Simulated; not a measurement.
The numbers below are computed, except where a source is named.
Task: Ionisation of Np, [Rn] 5f4 6d1 7s2, to Np+, [Rn] 5f4 6d1 7s1, under several functionals. Dirac Kohn-Sham, spin-unpolarised, spherical densities, point nucleus; open shells are shared between the two j in proportion to 2j + 1; a radial shooting solver on a logarithmic mesh with Libxc functionals. Known Delta-SCF values: XLYP 6.763 eV. What does B86b exchange with PBE correlation give, and what is its highest occupied eigenvalue?

Result: 6.851 eV by Delta-SCF; the 6d5/2 eigenvalue is -2.090 eV. NIST: 6.266 eV (measured).

Beside tabulated values, note that spin-unpolarised runs miss the spin-polarisation part of the exchange energy of open shells.

Time and hardware: 18 timed runs behind this took 0.31 to 0.34 s of wall time each (median 0.32 s), on one thread (processor not recorded).
